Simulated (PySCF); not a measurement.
Gas-phase reaction: 2 CF3Br = Br2 + F2 + 2 CF2

Computed with PySCF (xtb for GFN2) and rigid-rotor harmonic-oscillator thermochemistry at 1 bar. † marks an energy on the PBE0/def2-TZVP geometry and frequencies; other levels use their own. MP2 and CCSD(T) freeze the core. All species are closed-shell singlets. B3LYP is the form with VWN-RPA correlation. Br: all electrons, no relativistic terms. MP2 isn't extrapolated to the basis-set limit. CCSD(T) isn't extrapolated to the basis-set limit.

```csv
level,"ΔH°(298 K), kJ"
B3LYP/def2-TZVP†,?
BLYP/def2-TZVP†,?
CCSD(T)/def2-SVP†,957
GFN2-xTB,926
MP2/def2-TZVPP†,?
PBE/def2-TZVP†,939
PBE0/def2-QZVP†,?
PBE0/def2-TZVP,988
```

Task: Some entries are withheld; supply them.

Result: 
- B3LYP/def2-TZVP†, ΔH°(298 K), kJ: 918
- BLYP/def2-TZVP†, ΔH°(298 K), kJ: 859
- MP2/def2-TZVPP†, ΔH°(298 K), kJ: 1016
- PBE0/def2-QZVP†, ΔH°(298 K), kJ: 984
